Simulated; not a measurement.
All values below come from CAM-B3LYP-D3(BJ)/def2-SVP // PBE-D3(BJ)/def2-SVP run with an electronic-structure code. Gas-phase values, no solvent. One relaxed conformer stands for a flexible species; it need not be the lowest.  In the def2 sets, heavy atoms carry core potentials.

Reference species: football cage [(HSn)11(methylSn)O14(OH)6]2+, six-coordinate site (charge +2, multiplicity 1).

The HOMO–LUMO gap is 8.02 eV. The LUMO is -6.44 eV.

Changed species: football cage [(HSn)11(benzylSn)O14(OH)6]2+, six-coordinate site (Y = benzyl; the reference has Y = methyl).

Task: Give the shifts of the HOMO–LUMO gap and LUMO.

Result: the HOMO–LUMO gap drops by 2.00 eV, to 6.02 eV; the LUMO goes up by 0.11 eV, to -6.33 eV.
